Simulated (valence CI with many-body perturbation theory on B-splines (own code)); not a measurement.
**Sensitivity of CI+MBPT for Ir5+**

Calculated by configuration interaction combined with many-body perturbation theory (CI+MBPT): four valence electrons over a frozen Dirac-Fock core [Xe] 4f14, a basis of 6 s, 6 p, 5 d, 5 f, 1 g functions for each j, with the one-electron correlation potential Σ1, the two-electron term Σ2, the three-electron term Σ3, Breit, model QED; selected CI, second order for the rest, scaled by the run's own slope (own B-spline code, finite nucleus).

No measured spectrum was set against this ion. As an estimate, terms of the open shell hold to 2 to 4 % of their energy, and close levels can change places; different configurations can be misplaced against each other by 1,000 to 8,000 cm⁻¹. Only levels of the ground parity were solved; by the run's estimate the other parity begins above the list, which can be wrong where configurations are misplaced.

The reference run has the lowest level 5d4 5D_0 and an ionisation energy of 73.4836 eV. Its largest variational space holds 9997 state functions.

Names give the largest LS component (configuration and term), which can be under half, so a name can repeat, a term be missing and a line seem to break the LS rules; names also repeat where a configuration has a term twice.

Changed runs:
A. factor on the speed of light 1 → 100; QED terms on → off; averaging of valence orbitals over low configurations on → off
B. hole-hole ladder in Σ2 on → off
C. selection threshold (hartree) 2e-08 → 1e-06
D. scale of Σ1 1 → 0 (bad on purpose)

Excitation energies of the reference run in cm⁻¹, and shifts in cm⁻¹:

```
                 Level  Reference        A        B         C        D
              5d4 5D_1       5492    -5491     -319      +0.1     -635
              5d4 5D_2      10156   -10155     -422      -0.2    -1011
              5d4 5D_3      13712   -13711     -411      -0.8    -1184
              5d4 5D_4      15872   -15871     -322      -1.3    -1090
              5d4 3P_0      22643    -2813     +591      -0.6    -1174
              5d4 3H_4      24110    -6801     -637      -2.0    -1152
              5d4 3G_3      28461              -144      -3.6    -1187
              5d4 3F_2      29390              +377      -3.8    -1171
              5d4 3H_5      30020   -12711     -831      -3.7    -1441
              5d4 3P_1      30434   -10604     +627      -3.7    -1521
              5d4 3H_6      32686   -15376     -998      -2.5    -1530
              5d4 3G_4      35679              -338      -3.0    -1690
Ionisation energy (eV)    73.4836  +1.5074  -0.1414  +7.4e-05  -1.5225
```

A blank means that the level has no clear partner in that run.

Timing: 5 timed runs behind this took 71 to 78 s of wall time each (median 74 s), on one thread of Arm Neoverse V1. The hosts were shared, so the times are rough.
